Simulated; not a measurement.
All-electron atom: the einsteinium ion Es+ in [Xe] 4f14 5d10 5f11 6p6 7s1 6f2 (not the ground configuration).

All-electron calculation, non-relativistic Kohn-Sham, exchange-only B88, spin-polarised, spherical densities, point nucleus; open shells are filled with parallel spins first (spin-orbit coupling, left out, can overturn this in heavy ions); relativity is left out, which matters for an element this heavy. Program: a radial shooting solver on a logarithmic mesh with Libxc functionals.

Energy parts (hartree):
total: -30541.5772
kinetic: 30541.5771
electron-nucleus: -72413.1599
Hartree: 11816.3019
exchange: -486.2963

Orbitals (lengths in bohr, moments of r in powers of bohr):
1s up: occ. 1; eigenvalue (hartree) -4300.213; <1/r> 98.44; <r> 0.01527; <r^4> 2.438e-07
1s down: occ. 1; eigenvalue (hartree) -4300.213; <1/r> 98.44; <r> 0.01527; <r^4> 2.438e-07
2s up: occ. 1; eigenvalue (hartree) -757.5098; <1/r> 23.42; <r> 0.06371; <r^4> 0.00003768
2s down: occ. 1; eigenvalue (hartree) -757.5079; <1/r> 23.42; <r> 0.06371; <r^4> 0.00003768
2p up: occ. 3; eigenvalue (hartree) -734.8009; <1/r> 23.47; <r> 0.05368; <r^4> 0.00002325
2p down: occ. 3; eigenvalue (hartree) -734.7998; <1/r> 23.47; <r> 0.05368; <r^4> 0.00002325
3s up: occ. 1; eigenvalue (hartree) -195.9092; <1/r> 9.282; <r> 0.1577; <r^4> 0.001184
3s down: occ. 1; eigenvalue (hartree) -195.8867; <1/r> 9.283; <r> 0.1577; <r^4> 0.001184
3p up: occ. 3; eigenvalue (hartree) -184.6088; <1/r> 9.252; <r> 0.1493; <r^4> 0.001019
3p down: occ. 3; eigenvalue (hartree) -184.5880; <1/r> 9.253; <r> 0.1493; <r^4> 0.001019
3d up: occ. 5; eigenvalue (hartree) -163.4811; <1/r> 9.213; <r> 0.1289; <r^4> 0.0006399
3d down: occ. 5; eigenvalue (hartree) -163.4657; <1/r> 9.213; <r> 0.1289; <r^4> 0.0006398
4s up: occ. 1; eigenvalue (hartree) -51.69673; <1/r> 4.267; <r> 0.3322; <r^4> 0.02168
4s down: occ. 1; eigenvalue (hartree) -51.68774; <1/r> 4.267; <r> 0.3322; <r^4> 0.02167
4p up: occ. 3; eigenvalue (hartree) -46.34046; <1/r> 4.195; <r> 0.3304; <r^4> 0.02194
4p down: occ. 3; eigenvalue (hartree) -46.33088; <1/r> 4.195; <r> 0.3303; <r^4> 0.02192
4d up: occ. 5; eigenvalue (hartree) -36.31222; <1/r> 4.056; <r> 0.3239; <r^4> 0.02190
4d down: occ. 5; eigenvalue (hartree) -36.30085; <1/r> 4.056; <r> 0.3238; <r^4> 0.02187
4f up: occ. 7; eigenvalue (hartree) -22.30263; <1/r> 3.846; <r> 0.3056; <r^4> 0.02009
4f down: occ. 7; eigenvalue (hartree) -22.28500; <1/r> 3.846; <r> 0.3056; <r^4> 0.02006
5s up: occ. 1; eigenvalue (hartree) -11.82466; <1/r> 2.025; <r> 0.6727; <r^4> 0.3558
5s down: occ. 1; eigenvalue (hartree) -11.75087; <1/r> 2.028; <r> 0.6721; <r^4> 0.3546
5p up: occ. 3; eigenvalue (hartree) -9.65358; <1/r> 1.936; <r> 0.6969; <r^4> 0.4207
5p down: occ. 3; eigenvalue (hartree) -9.57739; <1/r> 1.939; <r> 0.6962; <r^4> 0.4193
5d up: occ. 5; eigenvalue (hartree) -5.80328; <1/r> 1.739; <r> 0.7613; <r^4> 0.6450
5d down: occ. 5; eigenvalue (hartree) -5.72281; <1/r> 1.741; <r> 0.7606; <r^4> 0.6443
5f up: occ. 7; eigenvalue (hartree) -1.27588; <1/r> 1.286; <r> 1.019; <r^4> 2.881
5f down: occ. 4; eigenvalue (hartree) -1.19659; <1/r> 1.281; <r> 1.024; <r^4> 2.976
6p up: occ. 3; eigenvalue (hartree) -1.52467; <1/r> 0.7712; <r> 1.659; <r^4> 13.95
6p down: occ. 3; eigenvalue (hartree) -1.47594; <1/r> 0.7670; <r> 1.663; <r^4> 13.89
6f up: occ. 2; eigenvalue (hartree) -0.11701; <1/r> 0.2094; <r> 5.784; <r^4> 2447
7s up: occ. 1; eigenvalue (hartree) -0.49227; <1/r> 0.3543; <r> 3.524; <r^4> 268.7

The highest occupied level is 6f up at -3.184 eV. The spin density at the nucleus is 15.51 e/bohr^3 (1s 0.03, 2s -0.25, 3s -0.54, 4s -0.06, 5s -2.00, 7s 18.33).

The run behind this took 0.29 s of wall time on one thread (processor not recorded).
